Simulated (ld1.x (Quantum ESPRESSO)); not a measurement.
Pu (Z = 94) PAW: all-electron and pseudo phase curves

```
Element                 : plutonium (Pu)
Generator               : ld1.x (Quantum ESPRESSO) 7.5
Type                    : PAW
Functional              : PBE
Relativity              : scalar-relativistic
Frozen core             : [Xe] 4f14 5d10
Valence charge          : 16
Reference configuration : 5f6 6s2 6p6 6d0 7s2 7p0
Partial waves           : 6s (bound): rcut 2.05, rcutus 2.15 bohr; 7s (bound): rcut 2.05, rcutus 2.15 bohr; 6p (bound): rcut 2.30, rcutus 2.55 bohr; 7p (bound, empty): rcut 2.30, rcutus 2.55 bohr; 6d (bound, empty): rcut 3.65, rcutus 4.25 bohr; 6d channel at 0.45 Ry: rcut 3.65, rcutus 4.25 bohr; 5f (bound): rcut 1.60, rcutus 1.80 bohr; 5f channel at 3.1 Ry: rcut 1.60, rcutus 1.80 bohr
Local potential         : all-electron potential smoothed inside 2.10 bohr (lloc = -1)
Core correction         : Bessel-smoothed model core, default radius (core density twice the valence density)
Augmentation charge     : PSQ, inside the norm-conserving radii
```

The phase is arctan(r·u′/u) with u = r·R(r), unwrapped; energies in Ry, scanned from -6 to 5 Ry. A pole is an energy at which the radial function vanishes at the test radius. The pseudo phase is shifted by a multiple of π to meet the all-electron one at the reference energy, and phase errors are pseudo minus all-electron; the curves can meet again beyond the range given. Levels narrower than the energy grid can be missing from the lists of poles.

```csv
channel,radius (bohr),reference energy (Ry),"poles, all-electron","poles, pseudo",unbroken range about the reference energy with phases within 0.05 rad,phase error 1 Ry above the reference energy (rad)
s,4.60,-0.28,"0.15, 2.91","0.15, 2.02, 3.70",below 0.9,-0.012
p,4.60,-0.07,"-1.64, 0.88, 3.96","-1.64, 0.88, 4.02",below 2.2,+0.000
d,4.60,-0.10,"0.10, 2.14","-0.56, 0.09, 1.21",-0.2 to 0.6,-1.175
f,4.60,-0.14,"-0.13, 1.56, 4.13","-0.13, 1.56, 4.13",the whole range,+0.000
```

The ghost test of this file was not conclusive. Its overlap operator is not positive definite in a basis up to 400 Ry (lowest eigenvalue d -1.68), so the file is unfit for use: the generalised eigenproblem breaks down once the basis is large enough, and its test numbers describe a broken file.

Phases in the d channel:

| E (Ry) | all-electron | pseudo |
| --- | --- | --- |
| -6.00 | 1.482 | 4.624 |
| -5.74 | 1.480 | 4.622 |
| -5.48 | 1.477 | 4.620 |
| -5.22 | 1.475 | 4.617 |
| -4.96 | 1.472 | 4.615 |
| -4.70 | 1.470 | 4.613 |
| -4.44 | 1.467 | 4.610 |
| -4.18 | 1.464 | 4.607 |
| -3.92 | 1.460 | 4.604 |
| -3.66 | 1.456 | 4.600 |
| -3.40 | 1.452 | 4.596 |
| -3.14 | 1.447 | 4.592 |
| -2.88 | 1.441 | 4.587 |
| -2.62 | 1.435 | 4.581 |
| -2.36 | 1.427 | 4.575 |
| -2.10 | 1.418 | 4.568 |
| -1.84 | 1.407 | 4.559 |
| -1.58 | 1.393 | 4.550 |
| -1.32 | 1.375 | 4.539 |
| -1.06 | 1.349 | 4.530 |
| -0.80 | 1.309 | 4.544 |
| -0.54 | 1.229 | 0.779 |
| -0.28 | 0.927 | 0.844 |
| -0.02 | -1.326 | -1.333 |
| 0.24 | -1.697 | -1.704 |
| 0.50 | -1.879 | -1.880 |
| 0.76 | -2.265 | -2.557 |
| 1.02 | -3.703 | -4.511 |
| 1.28 | -4.385 | -4.753 |
| 1.54 | -4.563 | -4.862 |
| 1.80 | -4.646 | -4.968 |
| 2.06 | -4.699 | -5.125 |
| 2.32 | -4.741 | -5.462 |
| 2.58 | -4.782 | -6.319 |
| 2.84 | -4.830 | -7.133 |
| 3.10 | -4.904 | -7.442 |
| 3.36 | -5.063 | -7.578 |
| 3.62 | -5.753 | -7.654 |
| 3.88 | -7.290 | -7.701 |
| 4.14 | -7.610 | -7.735 |
| 4.40 | -7.713 | -7.760 |
| 4.66 | -7.766 | -7.779 |
| 4.92 | -7.800 | -7.795 |

The run behind this took 3.1 s of wall time on one thread (processor not recorded).
